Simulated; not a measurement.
Reactions of CH$_{4}$OSn (`[CH3][Sn][OH]`).

Calculated with an electronic-structure code (gas phase, PBE0-D4/def2-TZVP geometries, no zero-point term in ΔE). CCSD(T)/CBS adds triple-zeta CCSD(T) − MP2 to the extrapolated MP2 energy (def2 sets, frozen cores). This one scheme is used for every species. Double bonds are as drawn, so ΔE can hold a change between cis and trans. DFT in def2-TZVPP. def2 core potentials past Kr. For Br, In, Sn, Ti outer-core shells are correlated without core-valence functions, which leaves a few kJ/mol of doubt a bond. Scalar relativity is left out up to krypton. One conformer a species, not always the lowest.

```csv
reaction,PBE0-D4 (kJ/mol)
`[CH3][Sn][OH]` + `COC=O` → `C[O][Sn][CH3]` + `O=CO`,13
`[CH3][Sn][OH]` + `CCC(C)Cl` → `[CH3][Sn][CH3]` + `CCC(O)Cl`,117
`[CH3][Sn][OH]` + `CC1=CC(C)=[O+][Ti-]([OH])([OH])([OH])[O]1` → `CC1=CC(C)=[O+][Sn-]([OH])[O]1` + `[CH3][Ti]([OH])([OH])[OH]`,13
`[CH3][Sn][OH]` + `NB(N)N` → `[NH2][Sn][OH]` + `CB(N)N`,-4
`[CH3][Sn][OH]` + `CC[Si](N)(O)Br` → `C[CH2][Sn][OH]` + `C[Si](N)(O)Br`,-1
`[CH3][Sn][OH]` + `F/C=C/Cl` → `[OH][Sn][Cl]` + `C/C=C\F`,-205
`[CH3][Sn][OH]` + `[NH2][AlH][NH2]` → `[CH3][Sn][NH2]` + `[NH2][AlH][OH]`,-28
`[CH3][Sn][OH]` + `OCC[SiH2]S` → `[OH][Sn][OH]` + `CCC[SiH2]S`,-137
`[CH3][Sn][OH]` + `[Cl][Al]([Br])[Br]` → `[CH3][Sn][Br]` + `[OH][Al]([Cl])[Br]`,-69
`[CH3][Sn][OH]` + `C[O][In]([CH3])[NH2]` → `C[O][Sn][OH]` + `[CH3][In]([CH3])[NH2]`,-54
```

(1) Give the CCSD(T)/CBS values in the same order. (Best estimate.)

Largest T1 diagnostic: 0.023, for `[CH3][Ti]([OH])([OH])[OH]`.

Results:

(1) The calculation gave: 16, 128, 11, -5, 0, -207, -29, -146, -66, -52 kJ/mol.

Wall-clock times of runs on species here (4 to 21 atoms): PBE0-D4/def2-TZVPP single point (31 runs), 0.75 to 18 s each on 2 to 4 threads, plus one NVIDIA H100 GPU for 5 of the runs; PBE0-D4/def2-TZVP vibrational analysis (23 runs), 16 s to 5 min each on 2 to 4 threads, plus one NVIDIA H100 GPU for 3 of the runs. They ran on various AMD EPYC, Arm Neoverse and Intel Xeon processors (where recorded). Some hosts and some GPUs were shared with other jobs. The program was a development build.
